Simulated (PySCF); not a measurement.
Gas-phase reaction: 3 Zn + 2 CHF₃ → 3 ZnF₂ + 2 CH

Method: PySCF energies plus ideal-gas RRHO corrections (1 bar). † marks an energy on the PBE0/def2-TZVP geometry and frequencies. Open shells (unrestricted): CH (multiplicity 2); the rest are closed-shell singlets. Spin-orbit splitting is ignored; it lowers the true energy and changes the entropy of CH. B3LYP is the form with VWN-RPA correlation. Zn: all electrons, no relativistic terms. Warning, spin contamination: CH (B3LYP/def2-TZVP†, PBE0/def2-QZVP†, PBE0/def2-SVP†, r2SCAN/def2-TZVP†).

r2SCAN/def2-TZVP† gives ΔH°(298 K) = 704 kJ.

**Question.** What do PBE0/def2-QZVP†, B3LYP/def2-TZVP†, PBE0/def2-SVP† give?

**Answer.** PBE0/def2-QZVP†: 722 kJ; B3LYP/def2-TZVP†: 755 kJ; PBE0/def2-SVP†: 878 kJ. For scale, ΔH°(298 K) is 704 kJ at this level, 736 kJ at ωB97M-V/def2-TZVP†, and runs from 526 to 983 kJ over the 13 levels computed.
